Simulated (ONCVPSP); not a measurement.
**Transferability test, ONCV potential for Ga (Z = 31)**

* Element: gallium
* Generator: ONCVPSP 4.0.1
* Type: optimised norm-conserving Vanderbilt (ONCV)
* Functional: PBE
* Relativity: scalar-relativistic
* Frozen core: [Ar]
* Valence charge: 13
* Reference configuration: 3d10 4s2 4p1
* Partial waves: 4s: rc 1.80 bohr, ncon 4, nbas 7, qcut 2.8 1/bohr, 2 projectors, debl 1.7 Ha; 4p: rc 2.45 bohr, ncon 4, nbas 7, qcut 2.8 1/bohr, 2 projectors, debl 0.6 Ha; 3d: rc 1.10 bohr, ncon 4, nbas 8, qcut 13.4 1/bohr, 2 projectors, debl 2.7 Ha
* Local potential: polynomial inside 1.10 bohr (lpopt 2, dvloc0 3 Ha)
* Core correction: Teter function, fcfact 3.5, rcfact 1.8

Energies are relative to the spin-unpolarised reference configuration 3d10 4s2 4p1; without spin polarisation the order of configurations can differ from experiment. Not all tests gave a result: 1 of 4 tests not solved or not reliable.

```tsv
valence configuration	charge	ΔE all-electron (eV)	error AE − PS (meV)
3d10 4s2 4p0	+1	5.688	-1.1
3d10 4s1 4p0	+2	26.817	+0.3
3d9 4s2 4p2	0	20.315	-220
```

Levels in the configuration 3d9 4s2 4p2:

```csv
level,all-electron (eV),pseudo (eV)
3d,-28.063,-28.522
4s,-11.351,-11.327
4p,-3.887,-3.870
```

The ONCVPSP run behind this took 4.4 s on one thread (processor not recorded).
